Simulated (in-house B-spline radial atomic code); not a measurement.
Ionisation energies with and without relativity, with size and susceptibility from the Dirac run. Dirac energy differences include first-order Breit, QED and recoil terms. NIST's values go from ground level to ground level; the uncertainty of those that are theory runs from under 0.1 % in few-electron ions to several per cent in heavy many-electron ones. Computed with a B-spline radial code for spherical atoms: non-relativistic Hartree-Fock and Dirac-Hartree-Fock, averages of the configuration (point nuclei without relativity, finite nuclei with it).

For ions that NIST doesn't list, the configuration is carried over from the isoelectronic series.

Some pairs differ by more than the removed electron.

```csv
ion,configuration,configuration after,ionisation non-relativistic (eV),ionisation Dirac Breit and QED (eV),tabulated value (eV),tabulated kind,radius at density 0.001 (bohr),diamagnetic susceptibility (10⁻⁶ cm³/mol)
P+,[Ne] 3s2 3p2,[Ne] 3s2 3p1,18.473,18.459,19.76949,semi-empirical,3.85,-16.619
Ga+,[Ar] 3d10 4s2,[Ar] 3d10 4s1,18.460,18.753,20.51514,measured,3.826,-19.706
Rb+,[Ar] 3d10 4s2 4p6,[Ar] 3d10 4s2 4p5,26.556,26.570,27.28954,measured,3.629,-24.897
Fr+,[Xe] 4f14 5d10 6s2 6p6,[Xe] 4f14 5d10 6s2 6p5,?,?,?,semi-empirical,?,?
Cm+,[Rn] 5f7 7s2,[Rn] 5f8,-,10.530,12.4,semi-empirical,4.918,-63.96
Bk+,[Rn] 5f9 7s1,[Rn] 5f9,9.459,11.091,11.9,semi-empirical,4.514,-56.6
Fm+,[Rn] 5f12 7s1,[Rn] 5f12,?,?,?,semi-empirical,?,?
Db+,[Rn] 5f14 6d2 7s2,[Rn] 5f14 6d2 7s1,11.854,14.964,14,tabulated theory,4.579,-57.892
Mc+,[Rn] 5f14 6d10 7s2 7p2,[Rn] 5f14 6d10 7s2 7p1,13.548,14.543,-,-,4.465,-62.36
```

Fill in the row of Fr+.

ionisation non-relativistic (eV): 21.025; ionisation Dirac Breit and QED (eV): 21.497; tabulated value (eV): 22.4; radius at density 0.001 (bohr): 4.217; diamagnetic susceptibility (10⁻⁶ cm³/mol): -51.99.

Fill in the row of Fm+.

ionisation non-relativistic (eV): 9.681; ionisation Dirac Breit and QED (eV): 11.531; tabulated value (eV): 12.4; radius at density 0.001 (bohr): 4.42; diamagnetic susceptibility (10⁻⁶ cm³/mol): -53.799.

Run times: 35 timed runs behind this needed 0.03 to 3.2 s of wall time each (median 0.85 s), on one thread (processor not recorded).
